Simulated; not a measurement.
All-electron atom: Th15+ in [Kr] 4d10 4f14 5s2 5p5 5d7 5f1 (not the ground configuration). Method: scalar-relativistic Kohn-Sham, PBE, spin-polarised, spherical densities, point nucleus; open shells are filled with parallel spins first (spin-orbit coupling, left out, can overturn this in heavy ions); computed with a radial shooting solver on a logarithmic mesh with Libxc functionals.

Unscreened Slater integrals over Kohn-Sham orbitals (cm^-1). They are taken over the spin-up orbitals. Empty in this configuration: 6s.

integral,value
"F0(5f,5f)",191050
"F2(5f,5f)",100450
"F4(5f,5f)",68067
"F6(5f,5f)",50986
"F0(5f,5d)",207190
"F2(5f,5d)",106360
"F4(5f,5d)",71355
"G1(5f,5d)",130290
"G3(5f,5d)",82458
"G5(5f,5d)",59707
"F0(5f,5p)",216070
"F2(5f,5p)",105070
"G2(5f,5p)",91085
"G4(5f,5p)",62832
"F0(5f,5s)",222250
"G3(5f,5s)",62534
"F0(5f,6s)",167480
"G3(5f,6s)",46224
"F0(5d,5d)",229710
"F2(5d,5d)",123080
"F4(5d,5d)",84675
"F0(5d,5p)",242890
"F2(5d,5p)",128720
"G1(5d,5p)",160940
"G3(5d,5p)",102300
"F0(5d,5s)",252430
"G2(5d,5s)",114880
"F0(5d,6s)",176650
"G2(5d,6s)",31128
"F0(5p,5p)",259580
"F2(5p,5p)",140830
"F0(5p,5s)",272150
"G1(5p,5s)",181850
"F0(5p,6s)",181550
"G1(5p,6s)",18737
"F0(5s,5s)",287710
"F0(5s,6s)",185240
"G0(5s,6s)",11936
"F0(6s,6s)",153970

Derived for the open shells (J is the average intra-shell exchange parameter used in DFT+U). 5p: J = F2/5 = 28170 cm^-1. 5d: Racah B = F2/49 - 5 F4/441 = 1552 cm^-1, C = 35 F4/441 = 6720 cm^-1, C/B = 4.33, F4/F2 = 0.688, J = (F2 + F4)/14 = 14840 cm^-1. 5f: F4/F2 = 0.678, F6/F2 = 0.508, J = (286 F2 + 195 F4 + 250 F6)/6435 = 8508 cm^-1.

Timing: the calculation behind this took 0.35 s of wall time on one thread (processor not recorded).
